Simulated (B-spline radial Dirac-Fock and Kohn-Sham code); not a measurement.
Elastic and transport cross sections of dubnium for electrons

These are calculated numbers from a radial B-spline solver; the model is relativistic (Dirac) partial waves in the static field of the Dirac-Fock atom with Furness-McCarthy exchange, without polarisation or absorption potentials. σ_tr1 and σ_tr2 weight the cross section with 1 − P₁ and 1 − P₂ of cos θ; "backward" is the share scattered beyond 90°.

| energy (eV) | σ (a₀²) | σ_tr1 (a₀²) | σ_tr2 (a₀²) | σ/σ_tr1 | backward (%) |
| --- | --- | --- | --- | --- | --- |
| 5000 | 5.69 | 0.563 | 0.673 | 10.1 | 3.8 |
| 7690 | 4.58 | 0.324 | 0.437 | 14.1 | 2.4 |
| 9760 | 4.05 | 0.236 | 0.338 | 17.2 | 1.8 |
| 10000 | 3.99 | 0.228 | 0.329 | 17.5 | 1.7 |
| 12500 | 3.55 | 0.168 | 0.255 | 21.1 | 1.4 |
| 13100 | 3.46 | 0.157 | 0.241 | 22.0 | 1.3 |
| 14500 | ? | ? | ? | ? | ? |
| 17100 | 2.99 | 0.109 | 0.175 | 27.6 | 0.99 |
| 17800 | 2.93 | 0.103 | 0.167 | 28.5 | 0.96 |
| 18500 | 2.86 | 0.0971 | 0.159 | 29.5 | 0.92 |
| 20000 | 2.74 | 0.0870 | 0.144 | 31.5 | 0.85 |
| 23500 | 2.50 | 0.0691 | 0.118 | 36.2 | 0.73 |
| 23600 | 2.50 | 0.0687 | 0.117 | 36.4 | 0.73 |
| 26300 | 2.35 | 0.0588 | 0.102 | 39.9 | 0.66 |
| 30000 | 2.18 | 0.0487 | 0.0858 | 44.8 | 0.58 |
| 31600 | 2.12 | 0.0452 | 0.0801 | 46.8 | 0.55 |

Question: Fill in the row for 14.5 keV.

Answer: σ = 3.27 a₀², σ_tr1 = 0.137 a₀², σ_tr2 = 0.214 a₀², σ/σ_tr1 = 23.9, backward 1.2 %. The ratio σ/σ_tr1 is roughly the number of elastic collisions that randomise the direction.
